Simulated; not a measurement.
At2+, 83 electrons, occupied as [Hg] 6p3.

Calculated with a radial shooting solver on a logarithmic mesh with Libxc functionals: scalar-relativistic Kohn-Sham, PBE, spin-polarised, spherical densities, finite nucleus; open shells are filled with parallel spins first (spin-orbit coupling, left out, can overturn this in heavy ions); Fermi nuclear charge, rms radius 5.5391 fm.

Energy parts (eV):
part                       energy
total                  -622023.16
kinetic                 710117.16
electron-nucleus      -1556606.45
Hartree                 235636.60
exchange-correlation    -11170.48

Orbitals (lengths in bohr, moments of r in powers of bohr; r(max) is where P^2 peaks):
| orbital | occ. | eigenvalue (eV) | <1/r> | <r^4> | <r^2> | r(max) |
|---|---|---|---|---|---|---|
| 1s up | 1 | -95876.38 | 107.2 | 2.954e-07 | 0.0003253 | 0.009303 |
| 1s down | 1 | -95876.32 | 107.2 | 2.954e-07 | 0.0003253 | 0.009303 |
| 2s up | 1 | -17398.86 | 25.21 | 0.00004198 | 0.004911 | 0.05433 |
| 2s down | 1 | -17398.84 | 25.21 | 0.00004198 | 0.004911 | 0.05433 |
| 2p up | 3 | -14807.12 | 21.86 | 0.00003569 | 0.004236 | 0.04555 |
| 2p down | 3 | -14807.07 | 21.86 | 0.00003569 | 0.004236 | 0.04555 |
| 3s up | 1 | -4259.747 | 9.337 | 0.001496 | 0.03151 | 0.1533 |
| 3s down | 1 | -4259.708 | 9.337 | 0.001496 | 0.03151 | 0.1533 |
| 3p up | 3 | -3524.023 | 8.373 | 0.001698 | 0.03294 | 0.1542 |
| 3p down | 3 | -3523.979 | 8.373 | 0.001698 | 0.03294 | 0.1542 |
| 3d up | 5 | -2806.222 | 7.833 | 0.001304 | 0.02731 | 0.1257 |
| 3d down | 5 | -2806.182 | 7.833 | 0.001304 | 0.02731 | 0.1257 |
| 4s up | 1 | -1017.850 | 4.040 | 0.03185 | 0.1489 | 0.3435 |
| 4s down | 1 | -1017.784 | 4.040 | 0.03184 | 0.1489 | 0.3435 |
| 4p up | 3 | -776.7836 | 3.612 | 0.04308 | 0.1713 | 0.3636 |
| 4p down | 3 | -776.7132 | 3.612 | 0.04307 | 0.1713 | 0.3636 |
| 4d up | 5 | -507.8461 | 3.255 | 0.05654 | 0.1903 | 0.3684 |
| 4d down | 5 | -507.7668 | 3.255 | 0.05652 | 0.1903 | 0.3684 |
| 4f up | 7 | -213.6408 | 2.883 | 0.08086 | 0.2071 | 0.3275 |
| 4f down | 7 | -213.5519 | 2.883 | 0.08080 | 0.2070 | 0.3275 |
| 5s up | 1 | -205.4467 | 1.741 | 0.6895 | 0.6960 | 0.7361 |
| 5s down | 1 | -205.2542 | 1.741 | 0.6886 | 0.6959 | 0.7362 |
| 5p up | 3 | -135.9265 | 1.498 | 1.188 | 0.9012 | 0.8195 |
| 5p down | 3 | -135.7322 | 1.499 | 1.179 | 0.8990 | 0.8197 |
| 5d up | 5 | -58.7294 | 1.170 | 3.357 | 1.444 | 0.9647 |
| 5d down | 5 | -58.2771 | 1.178 | 3.200 | 1.417 | 0.9637 |
| 6s up | 1 | -38.0370 | 0.6798 | 23.27 | 4.003 | 1.702 |
| 6s down | 1 | -35.9560 | 0.6902 | 22.75 | 3.940 | 1.679 |
| 6p up | 3 | -24.0170 | 0.5395 | 56.25 | 6.158 | 2.077 |
| 6p down | 0 | -21.6500 | 0.5386 | 59.13 | 6.265 | 2.062 |
| 7s up | 0 | -11.5110 | 0.2953 | 589.9 | 20.55 | 4.032 |

The highest occupied level is 6p up at -24.017 eV. For comparison, the ionisation energy in NIST's Atomic Spectra Database is 26.58 eV (semi-empirical). In exact Kohn-Sham theory the highest level is minus the ionisation energy, but local and semilocal functionals leave it too shallow, through self-interaction and a potential that decays too fast; potentials with the right tail come closer. The electron density at the nucleus is 3.807e+06 e/bohr^3 (large components only). The density falls to 0.001 e/bohr^3 at r = 4.01 bohr. Spin moment in Bohr magnetons: 3.

Run time: the calculation behind this needed 0.31 s of wall time on one thread (processor not recorded).
